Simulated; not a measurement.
Reaction (formal exchange of groups at the Si–B bond): `CB[SiH]([SiH3])Cl` + `CCCF` → `FC[SiH]([SiH3])Cl` + `CBCC`

Calculated with an electronic-structure code (gas phase, PBE0-D4/def2-TZVP geometries, no zero-point term in ΔE). CCSD(T)/CBS is the MP2 limit (def2-TZVPP, def2-QZVPP) plus CCSD(T) − MP2 in def2-TZVPP, frozen cores. Functionals use def2-TZVPP. B3LYP here is the variant with VWN-RPA as its local correlation; programs differ in this. One conformer a species, not always the lowest.

```tsv
level	ΔE (kJ/mol)	difference from CCSD(T)/CBS
PBE-D4	-11.3	4.1
r2SCAN-D4	-14.6	0.8
PBE0-D4	-11.6	3.8
B3LYP-D4	-16.9	-1.5
ωB97X-V	-15.5	-0.1
ωB97M-V	-20.9	-5.5
B2PLYP	-17.5	-2.1
PBE	-11.5	3.9
r2SCAN	-14.7	0.7
PBE0	-11.9	3.5
B3LYP	-17.2	-1.8
HF/def2-TZVPP	-15.5	-0.1
MP2/def2-TZVPP	-18.0	-2.6
SCS-MP2/def2-TZVPP	-17.2	-1.8
CCSD/def2-TZVPP	-14.2	1.2
CCSD(T)/def2-TZVPP	-13.7	1.7
HF/def2-QZVPP	-16.3	-0.9
MP2/def2-QZVPP	-19.3	-3.9
SCS-MP2/def2-QZVPP	-18.5	-3.1
HF/CBS(def2)	-16.4	-1.0
MP2/CBS(def2)	-19.8	-4.4
CCSD/CBS(def2)	-15.9	-0.5
CCSD(T)/CBS	-15.4	0
```

Largest T1 diagnostic among the species: 0.012.

CCSD(T)/CBS has its own doubt, a few kJ/mol and more with outer-core shells, so smaller differences from it don't rank the levels.

Wall times of runs on species here (11 to 13 atoms): PBE-D4/def2-TZVPP single point (4 runs), 1.1 to 3.5 s each; CCSD(T)/def2-TZVPP single point (4 runs), 36 s to 5.4 min each. They ran on 2 to 4 threads of various AMD EPYC, Arm Neoverse and Intel Xeon processors (where recorded). Some hosts were shared with other jobs. The program was a development build.
